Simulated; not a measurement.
Results of a calculation; reference values are marked as such.
Cf+, 97 electrons, occupied as [Rn] 5f10 7s1 (the NIST ground configuration). Level of theory: scalar-relativistic Kohn-Sham, BLYP, spin-unpolarised, spherical densities, finite nucleus; Fermi nuclear charge, rms radius 5.84 fm (estimated from 0.836 A^(1/3) + 0.57 fm) (a radial shooting solver on a logarithmic mesh with Libxc functionals).

Normalised radial functions P(r) = r R(r), r in bohr:

r               5p       5d       5f
0.0005125   0.0025   0.0000   0.0000
0.0007057   0.0042   0.0000   0.0000
0.0009641   0.0068   0.0000   0.0000
0.001328    0.0113   0.0001   0.0000
0.001828    0.0186   0.0002   0.0000
0.002518    0.0304   0.0004   0.0000
0.00344     0.0489   0.0010   0.0000
0.004737    0.0786   0.0022   0.0000
0.006524    0.1238   0.0051   0.0000
0.008984    0.1888   0.0114   0.0001
0.01227     0.2717   0.0246   0.0004
0.0169      0.3664   0.0525   0.0012
0.02328     0.4378   0.1062   0.0037
0.03206     0.4212   0.1996   0.0107
0.04379     0.2439   0.3331   0.0279
0.06031    -0.1246   0.4813   0.0687
0.08305    -0.5196   0.5359   0.1512
0.1144     -0.5607   0.3355   0.2862
0.1563     -0.0055  -0.1588   0.4389
0.2152      0.7487  -0.6793   0.5108
0.2963      0.6882  -0.6341   0.3470
0.4081     -0.4268   0.1830  -0.0996
0.5575     -1.3948   1.0912  -0.6297
0.7678     -1.2823   1.3048  -0.9588
1.057      -0.5777   0.8259  -0.9305
1.456      -0.1320   0.3053  -0.6811
1.989      -0.0148   0.0667  -0.4111
2.739      -0.0006   0.0071  -0.2059
3.772      0.0000   0.0003  -0.0852
5.195      0.0000   0.0000  -0.0268
7.097      0.0000   0.0000  -0.0058
9.774      0.0000   0.0000  -0.0007

5p: eigenvalue -268.67 eV, 3 radial nodes at r = 0.0548, 0.157, 0.368 bohr, <r> = 0.667 bohr, 90 % of the charge inside 0.947 bohr. 5d: eigenvalue -132.87 eV, 2 radial nodes at r = 0.143, 0.385 bohr, <r> = 0.773 bohr, 90 % of the charge inside 1.12 bohr. 5f: eigenvalue -10.510 eV, 1 radial node at r = 0.384 bohr, <r> = 1.20 bohr, 90 % of the charge inside 1.95 bohr.

Run time: the calculation behind this took 0.24 s (wall time) on one thread of Arm Neoverse N1. The host was shared with other jobs.
